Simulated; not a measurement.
All-electron atom: Fl+ in [Rn] 5f14 6d10 7s2 7p1 (not the ground configuration).

Calculated with a radial shooting solver on a logarithmic mesh with Libxc functionals: Dirac Kohn-Sham, PBEsol, spin-unpolarised, spherical densities, finite nucleus; open shells are shared between the two j in proportion to 2j + 1; Fermi nuclear charge, rms radius 6.08 fm (estimated from 0.836 A^(1/3) + 0.57 fm).

Energy parts (hartree):
total: -49735.5236
kinetic: 72495.6683
electron-nucleus: -139095.6873
Hartree: 17582.5204
exchange-correlation: -718.0251

Orbitals (lengths in bohr, moments of r in powers of bohr; <r^-3> diverges for s and p1/2):
orbital,occ.,eigenvalue (hartree),<r^-3>,<r^4>
1s1/2,2,-7382.029,-,5.571e-08
2s1/2,2,-1513.386,-,6.579e-06
2p1/2,2,-1478.492,-,3.362e-06
2p3/2,4,-1037.234,79430,0.00001081
3s1/2,2,-407.3641,-,0.0002386
3p1/2,2,-389.4496,-,0.0001902
3p3/2,4,-282.4505,21780,0.0004404
3d3/2,4,-253.5575,3953,0.0002636
3d5/2,6,-235.7064,2586,0.0003247
4s1/2,2,-117.5723,-,0.004473
4p1/2,2,-108.6135,-,0.004265
4p3/2,4,-77.95233,6440,0.008748
4d3/2,4,-63.84774,1148,0.008222
4d5/2,6,-58.99673,722.3,0.009736
4f5/2,6,-40.50718,197.7,0.007845
4f7/2,8,-39.07148,178.3,0.008483
5s1/2,2,-31.25781,-,0.06393
5p1/2,2,-27.18482,-,0.06897
5p3/2,4,-18.28233,1863,0.1399
5d3/2,4,-12.30877,301.9,0.1819
5d5/2,6,-11.06500,185.8,0.2171
5f5/2,6,-3.98001,38.59,0.4353
5f7/2,8,-3.70898,34.19,0.4800
6s1/2,2,-6.17513,-,1.067
6p1/2,2,-4.66462,-,1.388
6p3/2,4,-2.73082,377.9,3.357
6d3/2,4,-0.98943,40.62,10.21
6d5/2,6,-0.82916,23.22,13.88
7s1/2,2,-0.82220,-,39.11
7p1/2,0.333333,-0.49125,-,85.96
7p3/2,0.666667,-0.30451,32.52,277.2

The highest occupied level is 7p3/2 at -8.286 eV. The electron density at the nucleus is 4.206e+07 e/bohr^3. Summed over all electrons, <r^2> = 74.62 bohr^2, which gives a Langevin (diamagnetic) susceptibility term of -59.1 x 10^-6 cm^3/mol.

Run time: the calculation behind this needed 0.28 s (wall time) on one thread (processor not recorded).
